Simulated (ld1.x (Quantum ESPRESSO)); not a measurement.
copper: PAW pseudisation with LDA (PZ), fully relativistic reference atom.

| Quantity | Value |
| --- | --- |
| Element | Cu (Z = 29) |
| Generator | ld1.x (Quantum ESPRESSO) 7.5 |
| Type | PAW |
| Functional | LDA (PZ) |
| Relativity | fully relativistic |
| Frozen core | [Ar] |
| Valence charge | 11 |
| Reference configuration | 3d10 4s0 4p1 |
| Partial waves | 4s (bound, empty): rcut 1.35, rcutus 1.80 bohr; 4s channel at 3 Ry: rcut 1.35, rcutus 1.80 bohr; 4p (bound): rcut 2.10, rcutus 2.60 bohr; 4p channel at 3.9 Ry: rcut 2.10, rcutus 2.60 bohr; 3d (bound): rcut 1.10, rcutus 1.30 bohr; 3d channel at 3.45 Ry: rcut 1.10, rcutus 1.30 bohr |
| Local potential | all-electron potential smoothed inside 1.00 bohr (lloc = -1) |
| Core correction | Bessel-smoothed model core inside 0.85 bohr |
| Augmentation charge | PSQ, inside the norm-conserving radii |

Open shells are filled in proportion to 2j + 1 (rel_dist='average').

All-electron outer shells of the reference configuration (LDA (PZ), scalar-relativistic, ld1.x):

```csv
shell,level (eV),outermost node (bohr),outermost maximum (bohr)
3s,-116.25,0.29,0.61
3p,-74.14,0.26,0.62
3d,-7.40,–,0.60
4s,-6.32,0.89,2.19
4p,-1.86,0.97,3.22
```

Calculated quality:

```json
{
 "Largest excitation error": "-1773 meV (all-electron minus pseudo) for 3d7 4s0 4p0, out of 7 test configurations",
 "Density cutoff estimated by the generator": "347 Ry"
}
```

The ghost test of this file was not conclusive.

Generation and tests took about 3.7 s on one core of a shared server CPU.
